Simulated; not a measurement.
Tl, 81 electrons, occupied as [Hg] 6p1.

All-electron calculation, Dirac Kohn-Sham, Wu-Cohen GGA, spin-unpolarised, spherical densities, point nucleus; open shells fill j = l - 1/2 first. Program: a radial shooting solver on a logarithmic mesh with Libxc functionals.

Energy parts (hartree):
part                       energy
total                 -20287.5760
kinetic                23518.3669
electron-nucleus      -51279.2657
Hartree                 7853.9582
exchange-correlation    -380.6355

Orbitals (lengths in bohr, moments of r in powers of bohr; <r^-3> diverges for s and p1/2; r(90%) holds 90 % of the orbital's charge):
\begin{tabular}{lrrrrrr}
orbital & occ. & eigenvalue (hartree) & <r> & r(90%) & <r^-3> & small-component weight \\ \hline
1s1/2 & 2 & -3141.436 & 0.01631 & 0.0299 & - & 9.53e-02 \\
2s1/2 & 2 & -558.8182 & 0.06805 & 0.107 & - & 2.19e-02 \\
2p1/2 & 2 & -536.3858 & 0.05589 & 0.0934 & - & 2.20e-02 \\
2p3/2 & 4 & -460.4554 & 0.06468 & 0.105 & 22400 & 1.94e-02 \\
3s1/2 & 2 & -133.3463 & 0.1770 & 0.261 & - & 7.35e-03 \\
3p1/2 & 2 & -123.2396 & 0.1674 & 0.252 & - & 7.30e-03 \\
3p3/2 & 4 & -106.3597 & 0.1835 & 0.275 & 5261 & 6.55e-03 \\
3d3/2 & 4 & -89.69544 & 0.1595 & 0.248 & 921.9 & 6.44e-03 \\
3d5/2 & 6 & -86.09145 & 0.1644 & 0.254 & 756.6 & 6.24e-03 \\
4s1/2 & 2 & -29.73675 & 0.3915 & 0.562 & - & 2.52e-03 \\
4p1/2 & 2 & -25.38454 & 0.3931 & 0.571 & - & 2.42e-03 \\
4p3/2 & 4 & -21.27887 & 0.4275 & 0.620 & 1284 & 2.13e-03 \\
4d3/2 & 4 & -14.18089 & 0.4334 & 0.646 & 203.4 & 1.93e-03 \\
4d5/2 & 6 & -13.41524 & 0.4445 & 0.662 & 163.1 & 1.86e-03 \\
5s1/2 & 2 & -4.78145 & 0.8774 & 1.25 & - & 6.63e-04 \\
4f5/2 & 6 & -4.25220 & 0.4645 & 0.740 & 35.23 & 1.49e-03 \\
4f7/2 & 8 & -4.08318 & 0.4711 & 0.751 & 33.41 & 1.46e-03 \\
5p1/2 & 2 & -3.32009 & 0.9413 & 1.36 & - & 5.76e-04 \\
5p3/2 & 4 & -2.57437 & 1.036 & 1.50 & 229.0 & 4.85e-04 \\
5d3/2 & 4 & -0.59603 & 1.362 & 2.09 & 22.17 & 2.87e-04 \\
5d5/2 & 6 & -0.51541 & 1.420 & 2.19 & 17.06 & 2.66e-04 \\
6s1/2 & 2 & -0.33722 & 2.484 & 3.69 & - & 8.31e-05 \\
6p1/2 & 1 & -0.10375 & 3.414 & 5.34 & - & 4.19e-05 \\
6p3/2 & 0 & -0.06567 & 4.083 & 6.50 & 10.45 & 2.85e-05 \\
\end{tabular}

The highest occupied level is 6p1/2 at -2.823 eV. Summed over all electrons, <r^2> = 67.63 bohr^2, which gives a Langevin (diamagnetic) susceptibility term of -53.6 x 10^-6 cm^3/mol. The density falls to 0.001 e/bohr^3 at r = 4.49 bohr.

Timing: the run behind this took 0.23 s of wall time on one thread (processor not recorded).
